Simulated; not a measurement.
The numbers below are computed, except where a source is named.
These are the eigenvalues of the occupied orbitals of an atom or ion with whole-number occupations (eV). Level of theory: scalar-relativistic Kohn-Sham, exchange-only r2SCAN, spin-polarised, spherical densities, finite nucleus; meta-GGA in the generalised Kohn-Sham scheme; Fermi nuclear charge, rms radius of each element as measured or else 0.836 A^(1/3) + 0.57 fm (a radial shooting solver on a logarithmic mesh with Libxc functionals).

| orbital | eigenvalue |
|---|---|
| 1s | -122607.0 |
| 2s | -23390.85 |
| 2p | -19345.86 |
| 3s | -6180.814 |
| 3p | -5059.548 |
| 3d | -4113.691 |
| 4s | -1817.466 |
| 4p | -1449.511 |
| 4d | -1087.617 |
| 4f | -709.2910 |
| 5s | -623.4203 |
| 5p | -505.9646 |
| 5d | -380.8302 |

Which element is it, and in what charge state? The configuration may be excited. Open shells, if any, are filled with parallel spins first.

Answer. Z = 94, plutonium, charge +16: Pu16+ in [Xe] 4f14 5d10. The list shows which subshells hold electrons but not how many an open one holds; the 1s level, -4505.7 hartree, gives Z - s = 94.9 by -(Z - s)^2/2, which with screening and relativity narrows Z to a few neighbours, and the depths of the outer levels then fix element, charge and occupations together.

The run behind this took 0.23 s on one thread (processor not recorded).
